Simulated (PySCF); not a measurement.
```xyz
7

S      1.2046    -0.1944     1.0294
C     -0.0502     0.5629    -0.0487
S     -1.1359    -0.5755    -0.9628
H      1.7874    -0.9438     0.0789
H     -0.6351     1.2105     0.6013
H      0.4216     1.1829    -0.8082
H     -1.5923    -1.2427     0.1101
```

Charge 0, multiplicity 1.

Q: Give the Mulliken and meta-Löwdin atomic charges from B3LYP-D3(BJ)/def2-TZVP run with PySCF.

A: 
```json
[
 {"atom": "S1", "Mulliken (e)": "-0.18", "meta-Löwdin (e)": "-0.07"},
 {"atom": "C2", "Mulliken (e)": "-0.19", "meta-Löwdin (e)": "-0.32"},
 {"atom": "S3", "Mulliken (e)": "-0.18", "meta-Löwdin (e)": "-0.07"},
 {"atom": "H4", "Mulliken (e)": "0.13", "meta-Löwdin (e)": "0.09"},
 {"atom": "H5", "Mulliken (e)": "0.14", "meta-Löwdin (e)": "0.14"},
 {"atom": "H6", "Mulliken (e)": "0.14", "meta-Löwdin (e)": "0.14"},
 {"atom": "H7", "Mulliken (e)": "0.13", "meta-Löwdin (e)": "0.09"}
]
```
